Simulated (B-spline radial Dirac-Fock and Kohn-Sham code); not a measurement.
**Two-hole binding energies of Sg⁵⁺**

System: seaborgium as Sg⁵⁺, configuration [Rn] 5f14 6d1 (predicted ground configuration).

These are calculated numbers from a B-spline atomic structure program; the model is relaxed Dirac-Fock hole states (ΔSCF) with Breit and QED corrections and a finite nucleus. U is the two-hole binding energy less the two single-hole energies, the effective repulsion of the holes after relaxation. Each two-hole energy is an average over J within one jj subconfiguration.

| holes | E(a) (eV) | E(b) (eV) | E(ab) (eV) | U (eV) |
| --- | --- | --- | --- | --- |
| 1s⁻¹ 2p3/2⁻¹ | 164800.5 | 23981.7 | 189324.3 | 542.1 |
| 1s⁻¹ 3p3/2⁻¹ | 164800.5 | 6424.0 | 171408.5 | 184.0 |
| 1s⁻¹ 3d5/2⁻¹ | 164800.5 | 5358.2 | 170321.9 | 163.1 |
| 2s⁻¹ 2p3/2⁻¹ | 32883.1 | 23981.7 | ? | ? |
| 2p1/2⁻¹ 2p3/2⁻¹ | 31850.8 | 23981.7 | 56256.2 | 423.7 |
| 2s⁻¹ 3p3/2⁻¹ | 32883.1 | 6424.0 | 39459.1 | 152.1 |
| 2s⁻¹ 3d5/2⁻¹ | 32883.1 | 5358.2 | 38402.0 | 160.7 |
| 2p1/2⁻¹ 3d3/2⁻¹ | 31850.8 | 5699.8 | 37724.5 | 173.8 |
| 2p1/2⁻¹ 3d5/2⁻¹ | 31850.8 | 5358.2 | 37373.6 | 164.6 |
| 2p3/2⁻¹ 3d3/2⁻¹ | 23981.7 | 5699.8 | 29855.4 | 173.9 |
| 3p1/2⁻² | 8316.0 | 8316.0 | 16772.0 | 140.1 |
| 4f5/2⁻² | 851.7 | 851.7 | 1752.9 | 49.5 |
| 5p3/2⁻² | 425.8 | 425.8 | 877.7 | 26.2 |
| 5d3/2⁻² | 281.7 | 281.7 | 588.5 | 25.0 |

Q: Give the missing two-hole energy and U.

A: E(ab) = 57210.0 eV and U = 345.3 eV.
